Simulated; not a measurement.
Consider the ligand exchange at the Al–C bond: `[AlH2][CH2][AlH2]` + tert-butanol → `CC(C)(C)[O][AlH2]` + `[CH3][AlH2]`.

Gas-phase electronic energies from the program, PBE0-D4/def2-TZVP geometries. CBS: MP2 limit from def2 TZ/QZ plus the TZ coupled-cluster correction, frozen cores. This one scheme is used for every species. Functionals use def2-TZVPP. Each species was taken in one conformer, which may not be the lowest.

```tsv
level	ΔE (kcal/mol)	difference from CCSD(T)/CBS
PBE-D4	-25.0	1.5
revPBE-D4	-25.4	1.1
r2SCAN-D4	-26.6	-0.1
BHLYP-D4	-29.0	-2.5
ωB97M-V	-26.9	-0.4
revPBE	-23.8	2.7
r2SCAN	-26.4	0.1
PBE0	-24.5	2.0
r2SCANh	-26.3	0.2
r2SCAN0	-26.2	0.3
BHLYP	-28.3	-1.8
CAM-B3LYP	-28.3	-1.8
CCSD/def2-SVP	-28.3	-1.8
SCS-MP2/def2-TZVPP	-27.8	-1.3
SCS-MP2/def2-QZVPP	-27.8	-1.3
CCSD/CBS(def2)	-26.9	-0.4
CCSD(T)/CBS	-26.5	0
```

Largest T1 diagnostic among the species: 0.011.

Leaving LDA and LC-ωPBE aside and taking each functional with its dispersion term where it has one, the values spread over 4.1 kcal/mol, from BHLYP-D4 to PBE-D4. The D4 term adds −1.1 kcal/mol with B3LYP and −0.7 kcal/mol with PBE0; it sums over pairs of atoms, weighted by their polarisabilities, and B3LYP, whose exchange is more repulsive, gets the larger term. In def2-TZVPP, CCSD(T) changes the Hartree–Fock value by +2.2 kcal/mol (the triples alone add +0.3 kcal/mol) and MP2 changes it by +1.6 kcal/mol.

B3LYP here is the variant with VWN-RPA as its local correlation; programs differ in this.

CCSD(T)/CBS has its own doubt, a few kJ/mol and more with outer-core shells, so smaller differences from it don't rank the levels.

Wall times of runs on species here (7 to 17 atoms): revPBE-D4/def2-TZVPP single point (4 runs), 1.4 to 10 s each on 2 to 4 threads, plus one NVIDIA H100 GPU for one of the runs; CCSD(T)/def2-QZVPP single point, 6.2 min on 2 threads. They ran on Arm Neoverse V1 or Arm Neoverse V2 (where recorded). Some hosts and some GPUs were shared, and the program was a development build.
